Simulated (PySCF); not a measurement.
Input and output

La(NC)3 (singlet). PySCF 2.14.0, RKS M06-L, La lcecp-1-SVP with ECP46, N def2-SVP, C def2-SVP; non-relativistic Hamiltonian with scalar-relativistic core potentials where named; density fitting; no spin-orbit coupling. Purpose: level M06-L.

```python
mol = gto.M(atom='''
La    -0.00000     0.00000    -0.00000
N      2.34152    -0.00002    -0.00000
C      3.54220    -0.00003    -0.00000
N     -1.17074     2.02782     0.00000
C     -1.77107     3.06765     0.00000
N     -1.17078    -2.02780     0.00000
C     -1.77113    -3.06762     0.00000''',
    basis={'La': 'lcecp-1-SVP', 'N': 'def2-SVP', 'C': 'def2-SVP'},
    ecp={'La': 'lcecp-1-SVP'},
    charge=0, spin=0)
mf = dft.RKS(mol, xc='M06L')
mf.grids.atom_grid = (75, 302)  # f atoms: unpruned, at least (60, 302)
mf = mf.density_fit()  # fitting sets: La AutoAux, N def2-universal-JKFIT, C def2-universal-JKFIT
mf.conv_tol = 1e-08; mf.max_cycle = 55
mf.kernel(dm0)  # dm0: converged density of the relaxed state
mf.nuc_grad_method().kernel()
```

Run from Python with OMP_NUM_THREADS=2; the lines above give its settings. Where DIIS fails, smearing, a level shift and second-order steps follow.
It took 11 s on 2 threads of Arm Neoverse V1, on a shared host, from an already converged density.

Problem. Where do the frontier levels lie, over both spins?

Solution. HOMO -7.26 eV, LUMO -3.38 eV. The large-core potential holds the 4f shell empty.

Problem. What are the Mulliken charges and spins?

Solution. 
| atom | charge (e) | spin (e) |
| --- | --- | --- |
| La1 | 1.627 | 0.000 |
| N2 | -0.441 | 0.000 |
| C3 | -0.102 | 0.000 |
| N4 | -0.440 | 0.000 |
| C5 | -0.102 | 0.000 |
| N6 | -0.440 | 0.000 |
| C7 | -0.102 | 0.000 |

Problem. What forces act on the atoms (eV/Å)?

Solution. 
```
La   0.02  0.00  0.00
N    1.16  0.00  0.00
C   -1.00  0.00  0.00
N   -0.59  1.00  0.00
C    0.50 -0.87  0.00
N   -0.59 -1.00  0.00
C    0.50  0.87  0.00
```
Forces carry noise of the integration grid, about 0.01 to 0.03 eV/Å.

The geometry was relaxed with BP86 (La lcecp-1-SVP with ECP46, N def2-SVP, C def2-SVP).
